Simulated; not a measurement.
A structure relaxed at r2SCAN-D4/def2-SVP, charge 0, singlet:

```
atom   x (Å)   y (Å)   z (Å)
 Ta1   0.277  -0.450   0.498
  C2  -0.591   0.722  -0.738
  H3  -0.595   1.818  -0.617
  H4  -1.060   0.366  -1.669
 Cl5  -0.742  -2.488   0.249
 Cl6   0.245   0.635   2.518
 Cl7   2.465  -0.603  -0.240
```

(1) Give its formula, name or SMILES and point group.

(2) Summarise the bond lengths by kind (pairs closer than 1.2 times the sum of covalent radii, bridged metal pairs left out).

Answers

(1) Ta(CH2)Cl3 (CH₂Cl₃Ta). Point group Cs (tolerance 0.1 Å).

(2) 3 × Cl–Ta 2.29 to 2.32 Å; 1 × C–Ta 1.91 Å; 2 × C–H 1.10 Å. The metal has 4 neighbours: C 1.91 Å, Cl 2.29 Å, Cl 2.29 Å, Cl 2.32 Å.

In the def2 sets Ta takes a core potential; there is no spin–orbit coupling. The restricted singlet is unstable towards broken spin symmetry in Hartree–Fock (as tested in another run); at r2SCAN-D4/def2-SVP this wasn't settled.

The r2SCAN-D4/def2-SVP relaxation behind this (7 atoms in its input) took 16 s of wall time on 4 threads of Arm Neoverse V1. Launch command: `dft run in.yaml --threads 4 --pin off --events-out ev --progress --plain --max-ram 3916MiB`. The host was shared with other jobs. The program was a development build.
